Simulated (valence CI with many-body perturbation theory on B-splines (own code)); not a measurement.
# E1 transitions of No87+

Level of theory: valence CI with perturbative core correlation (CI+MBPT): five valence electrons over a frozen Dirac-Fock core [Ne], radial functions for each j: 9 s, 9 p, 8 d, 6 f, 3 g, 1 h, with the one-electron correlation potential Σ1, the two-electron term Σ2, the three-electron term Σ3, Breit, model QED; selected CI, second order for the rest (own B-spline code, finite nucleus).

The last digits are not significant, and no measured levels were compared; by estimate large intervals hold to a few tenths of a per cent, small ones and those within an open d or f shell to about a per cent. Among the levels kept, up to 620 cm⁻¹ of a level comes from second order outside the variational space, and about a tenth of that is noise between levels of different J, which matters for small intervals.

Lines 151 to 200 of 223 in falling wavelength, among levels below 2946.0 eV, chosen from the strongest by gf and those to the six lowest levels. Wavelengths and rates use the calculated energies. Electric multipoles are in the length gauge, E1 and E2 with the static RPA response of the core. Weak lines are less certain than strong ones. Lines between different terms over intervals too small for the method are left out, as are lines whose strength nearly cancels. The highest levels of a list are the least certain.

Levels are named by their leading jj configuration (3d3/2^4 stands for four electrons in 3d with j = 3/2), which in mixed levels can hold well under half, so a name can repeat and another be missing. Letters in brackets count levels of one name in rising energy.

```tsv
λ vac (Å)	Upper	Lower	A (s⁻¹)	S (a.u.)
16.41	(3s^2 3p1/2 3d3/2 3d5/2) J=3/2 [a]	(3s^2 3p1/2 3p3/2 3d3/2) J=3/2 [a]	2.74e+11	2.39e-03
16.15	(3s^2 3p1/2 3p3/2 3d5/2) J=3/2 [b]	(3s^2 3p1/2 3p3/2^2) J=3/2	5.53e+08	4.60e-06
16.13	(3s^2 3p1/2 3d3/2 3d5/2) J=5/2 [a]	(3s 3p1/2^2 3p3/2^2) J=5/2	6.37e+10	7.91e-04
16.08	(3s^2 3p1/2 3d3/2 3d5/2) J=7/2 [a]	(3s 3p1/2^2 3p3/2^2) J=5/2	8.50e+10	1.40e-03
16.08	(3s^2 3p1/2 3p3/2 3d5/2) J=1/2	(3s^2 3p1/2 3p3/2^2) J=3/2	2.29e+11	9.37e-04
15.91	(3s 3p1/2^2 3p3/2 3d5/2) J=3/2 [b]	(3s 3p1/2^2 3p3/2^2) J=5/2	8.96e+10	7.13e-04
12.83	(3s 3p1/2^2 3d3/2^2) J=3/2	(3s^2 3p1/2 3p3/2^2) J=1/2	3.75e+05	1.57e-09
12.52	(3s 3p1/2^2 3d3/2^2) J=3/2	(3s^2 3p1/2 3p3/2^2) J=5/2	2.79e+07	1.08e-07
12.33	(3s 3p1/2^2 3d3/2^2) J=3/2	(3s^2 3p1/2 3p3/2^2) J=3/2	4.93e+05	1.82e-09
12.32	(3s 3p1/2^2 3d3/2^2) J=5/2	(3s^2 3p1/2 3p3/2^2) J=5/2	1.84e+07	1.02e-07
12.21	(3s 3p1/2^2 3d3/2^2) J=1/2	(3s^2 3p1/2 3p3/2^2) J=1/2	3.00e+05	5.38e-10
12.13	(3s 3p1/2^2 3d3/2^2) J=5/2	(3s^2 3p1/2 3p3/2^2) J=3/2	1.08e+08	5.74e-07
12.08	(3s^2 3p1/2 3p3/2^2) J=3/2	(3s^2 3p1/2^2 3d5/2) J=5/2	3.27e+07	1.14e-07
11.90	(3s^2 3p1/2 3p3/2^2) J=5/2	(3s^2 3p1/2^2 3d5/2) J=5/2	8.59e+08	4.28e-06
11.75	(3s 3p1/2^2 3d3/2^2) J=1/2	(3s^2 3p1/2 3p3/2^2) J=3/2	7.68e+07	1.23e-07
8.832	(3s^2 3p1/2 3p3/2^2) J=3/2	(3s^2 3p1/2^2 3d3/2) J=3/2	1.72e+07	2.33e-08
8.735	(3s^2 3p1/2 3p3/2^2) J=5/2	(3s^2 3p1/2^2 3d3/2) J=3/2	1.79e+10	3.53e-05
8.589	(3s^2 3p1/2 3p3/2^2) J=1/2	(3s^2 3p1/2^2 3d3/2) J=3/2	1.64e+09	1.03e-06
7.417	(3s 3p1/2^2 3p3/2 3d3/2) J=5/2 [a]	(3s^2 3p1/2^2 3d5/2) J=5/2	4.92e+08	5.94e-07
7.406	(3s 3p1/2^2 3p3/2 3d3/2) J=3/2 [a]	(3s^2 3p1/2^2 3d5/2) J=5/2	8.49e+08	6.81e-07
7.340	(3s 3p1/2^2 3p3/2 3d3/2) J=7/2	(3s^2 3p1/2^2 3d5/2) J=5/2	1.23e+11	1.93e-04
7.246	(3s 3p1/2^2 3p3/2 3d3/2) J=3/2 [b]	(3s^2 3p1/2^2 3d5/2) J=5/2	1.41e+10	1.06e-05
7.234	(3s^2 3p1/2 3d3/2^2) J=5/2	(3s^2 3p1/2^2 3d5/2) J=5/2	1.62e+10	1.82e-05
7.064	(3s 3p1/2^2 3p3/2 3d3/2) J=5/2 [b]	(3s^2 3p1/2^2 3d5/2) J=5/2	8.71e+09	9.10e-06
6.799	(3s^2 3p1/2 3d3/2^2) J=3/2	(3s^2 3p1/2^2 3d5/2) J=5/2	1.78e+10	1.10e-05
6.052	(3s 3p1/2^2 3p3/2 3d3/2) J=5/2 [a]	(3s^2 3p1/2^2 3d3/2) J=3/2	1.67e+11	1.10e-04
6.044	(3s 3p1/2^2 3p3/2 3d3/2) J=3/2 [a]	(3s^2 3p1/2^2 3d3/2) J=3/2	1.15e+12	5.03e-04
6.040	(3s 3p1/2^2 3p3/2 3d5/2) J=5/2	(3s^2 3p1/2^2 3d5/2) J=5/2	4.18e+12	2.73e-03
6.037	(3s 3p1/2^2 3p3/2^2) J=5/2	(3s^2 3p1/2^2 3p3/2) J=3/2	5.92e+12	3.85e-03
6.029	(3s 3p1/2^2 3p3/2 3d3/2) J=1/2 [a]	(3s^2 3p1/2^2 3d3/2) J=3/2	1.77e+11	3.83e-05
6.010	(3s 3p1/2^2 3p3/2 3d5/2) J=7/2 [a]	(3s^2 3p1/2^2 3d5/2) J=5/2	6.80e+11	5.83e-04
5.990	(3s 3p1/2^2 3p3/2 3d5/2) J=3/2 [a]	(3s^2 3p1/2^2 3d5/2) J=5/2	2.97e+12	1.26e-03
5.956	(3s 3p1/2^2 3p3/2 3d5/2) J=7/2 [b]	(3s^2 3p1/2^2 3d5/2) J=5/2	1.47e+13	1.23e-02
5.950	(3s^2 3p1/2 3p3/2 3d3/2) J=3/2 [a]	(3s^2 3p1/2^2 3p3/2) J=3/2	5.45e+12	2.27e-03
5.937	(3s 3p1/2^2 3p3/2 3d3/2) J=3/2 [b]	(3s^2 3p1/2^2 3d3/2) J=3/2	7.21e+12	2.98e-03
5.929	(3s^2 3p1/2 3d3/2^2) J=5/2	(3s^2 3p1/2^2 3d3/2) J=3/2	4.20e+12	2.59e-03
5.917	(3s^2 3p1/2 3p3/2 3d3/2) J=5/2 [a]	(3s^2 3p1/2^2 3p3/2) J=3/2	6.40e+09	3.93e-06
5.916	(3s^2 3p1/2 3d3/2 3d5/2) J=5/2 [a]	(3s^2 3p1/2^2 3d5/2) J=5/2	6.40e+11	3.92e-04
5.916	(3s 3p1/2^2 3p3/2^2) J=1/2	(3s^2 3p1/2^2 3p3/2) J=3/2	6.76e+12	1.38e-03
5.909	(3s^2 3p1/2 3d3/2 3d5/2) J=7/2 [a]	(3s^2 3p1/2^2 3d5/2) J=5/2	1.70e+12	1.39e-03
5.893	(3s^2 3p1/2 3p3/2 3d3/2) J=1/2 [a]	(3s^2 3p1/2^2 3p3/2) J=3/2	1.37e+12	2.78e-04
5.886	(3s 3p1/2^2 3p3/2 3d5/2) J=3/2 [b]	(3s^2 3p1/2^2 3d5/2) J=5/2	8.74e+12	3.52e-03
5.886	(3s^2 3p1/2 3p3/2 3d3/2) J=3/2 [b]	(3s^2 3p1/2^2 3p3/2) J=3/2	6.75e+12	2.72e-03
5.881	(3s 3p1/2^2 3p3/2 3d3/2) J=1/2 [b]	(3s^2 3p1/2^2 3d3/2) J=3/2	1.85e+13	3.71e-03
5.878	(3s^2 3p1/2 3d3/2 3d5/2) J=5/2 [b]	(3s^2 3p1/2^2 3d5/2) J=5/2	4.18e+12	2.51e-03
5.868	(3s^2 3p1/2 3d3/2 3d5/2) J=3/2 [a]	(3s^2 3p1/2^2 3d5/2) J=5/2	9.85e+11	3.93e-04
5.815	(3s 3p1/2^2 3p3/2 3d3/2) J=5/2 [b]	(3s^2 3p1/2^2 3d3/2) J=3/2	6.99e+13	4.07e-02
5.731	(3s^2 3p1/2 3p3/2 3d3/2) J=5/2 [b]	(3s^2 3p1/2^2 3p3/2) J=3/2	6.19e+13	3.45e-02
5.682	(3s^2 3p1/2 3d3/2 3d5/2) J=5/2 [c]	(3s^2 3p1/2^2 3d5/2) J=5/2	1.10e+14	5.97e-02
5.678	(3s^2 3p1/2 3d3/2 3d5/2) J=7/2 [b]	(3s^2 3p1/2^2 3d5/2) J=5/2	9.41e+13	6.80e-02
```

The calculation behind this took 2.7 min (wall time) on one thread of Intel Xeon 6975P-C (Granite Rapids). The host was shared with other jobs, which can slow a run.
